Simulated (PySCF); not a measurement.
NICS in rings of unrelated molecules.

Probes without a nucleus sit at each ring's centroid and 1 Å off its mean plane on both sides; NICS is minus the shielding there, NICSzz its component along the normal. Level: GIAO PBE0/pcSseg-1 (PySCF, non-relativistic, gas phase) on the GFN2-xTB geometries, one conformer each. Atom numbers follow the mapped SMILES.

Task: Order these rings by mean NICS(1)zz, lowest (most negative) first (ppm).
A. ring Si3–C5–C6–C9 in `[CH:1]#[C:2][Si@:3]1([CH3:4])[CH2:5][C@H:6]([C:7]#[N:8])[CH2:9]1`
B. ring C8–C9–C10 in `[CH3:1][CH2:2][C@@H:3]([F:4])[C:5](=[O:6])[O:7][CH:8]1[CH2:9][CH2:10]1`
C. ring C2–C3–N4–C5–N9–N10 in `[CH3:1][c:2]1[cH:3][n:4][c:5]([CH:6]([CH3:7])[CH3:8])[n:9][n:10]1`
D. ring C5–C6–C7 in `[O:1]=[CH:2]/[CH:3]=[CH:4]\[CH:5]1[CH2:6][CH2:7]1`
E. ring C2–C3–C4–O5–C6–C7 in `[O:1]=[C:2]1[CH2:3][CH2:4][O:5][CH2:6][C@H:7]1[CH2:8][F:9]`
F. ring N4–C5–C6–N9–N10 in `[CH2:1]=[CH:2][CH2:3][n:4]1[cH:5][c:6]([CH2:7][CH3:8])[n:9][n:10]1`

Result: F (-32.1), C (-25.3), D (-23.4), B (-20.5), E (0.9), A (5.1).

| SMILES | ring | NICS(0) | NICS(1) | NICS(1)zz | HOMA | rms pucker (Å) | ring atoms with four or more neighbours |
| --- | --- | --- | --- | --- | --- | --- | --- |
| C=CCn1cc(CC)nn1 | 5-membered ring with 3 N; formal bonds all aromatic | -12.5 | -12.8 | -32.1 | 0.95 | 0.00 | 0 |
| Cc1cnc(C(C)C)nn1 | 6-membered ring with 3 N; formal bonds all aromatic | -3.6 | -10.8 | -25.3 | 0.98 | 0.00 | 0 |
| O=C/C=C\C1CC1 | 3-membered carbocycle; formal bonds all single | -43.5 | -8.3 | -23.4 | – | 0.00 | 3 |
| CC[C@@H](F)C(=O)OC1CC1 | 3-membered carbocycle; formal bonds all single | -39.7 | -7.8 | -20.5 | – | 0.00 | 3 |
| O=C1CCOC[C@H]1CF | 6-membered ring with O; formal bonds all single | -1.4 | -1.7 | 0.9 | – | 0.23 | 4 |
| C#C[Si@]1(C)C[C@H](C#N)C1 | 4-membered ring with Si; formal bonds all single | 1.2 | -0.5 | 5.1 | – | 0.01 | 4 |

NICS(0) gives another order. The isotropic NICS(1) gives the same order. HOMA uses Krygowski's 1993 parameters; it is left out where a ring has a four-coordinate atom, a triple bond, no multiple bond or a kind of bond without parameters. NICS(1) and NICS(1)zz are means over the two faces.

Cost: 6 timed runs behind this (PBE0/pcSseg-1 NMR shielding; inputs of 15 to 21 atoms) took 17 s to 2.1 min of wall time each (median 49 s), on one thread of various Arm Neoverse and Intel Xeon processors (where recorded). Some hosts were shared with other jobs.
